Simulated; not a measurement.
`CCB(O)OC` + `[SiH3][O][Zn][O][SiH3]` → `CCB(O)O[SiH3]` + `C[O][Zn][O][SiH3]`  (redistribution)

Gas-phase electronic energies from the program, PBE0-D4/def2-TZVP geometries. CCSD(T)/CBS adds triple-zeta CCSD(T) − MP2 to the extrapolated MP2 energy (def2 sets, frozen cores). DFT in def2-TZVPP. B3LYP here is the variant with VWN-RPA as its local correlation; programs differ in this. Scalar relativity is left out up to krypton. Each species was taken in one conformer, which may not be the lowest.

Task: Is it downhill or uphill in electronic energy at CCSD(T)/CBS, and by how much? (Best estimate.)

Result: the program gave: Uphill: ΔE = +31.1 kJ/mol.

Task: What do these levels give: PBE-D4, r2SCAN-D4, B3LYP-D4, ωB97X-V, ωB97M-V, PBE, r2SCAN, PBE0, SCS-MP2/def2-TZVPP, CCSD/def2-TZVPP, HF/CBS(def2), CCSD/CBS(def2)? (An estimate is asked.)

Result: the program gave: PBE-D4 23.3, r2SCAN-D4 26.7, B3LYP-D4 25.8, ωB97X-V 29.5, ωB97M-V 29.4, PBE 23.9, r2SCAN 26.9, PBE0 28.1, SCS-MP2/def2-TZVPP 32.5, CCSD/def2-TZVPP 32.4, HF/CBS(def2) 34.7, CCSD/CBS(def2) 31.8 kJ/mol.

Largest T1 diagnostic among the species: 0.016.

From PBE to PBE0 (25 % exact exchange), in def2-TZVPP and without D4, ΔE moves by +4.2 kJ/mol.

Wall times of runs on species here (11 to 15 atoms): PBE0-D4/def2-TZVPP single point (4 runs), 2.1 to 22 s each; PBE0-D4/def2-TZVP vibrational analysis (2 runs), 61 s to 2.7 min each. They ran on one NVIDIA H100 GPU, with 2 threads of AMD EPYC 7R13. The hosts and some GPUs were shared, so the times are rough. The program was a development build.
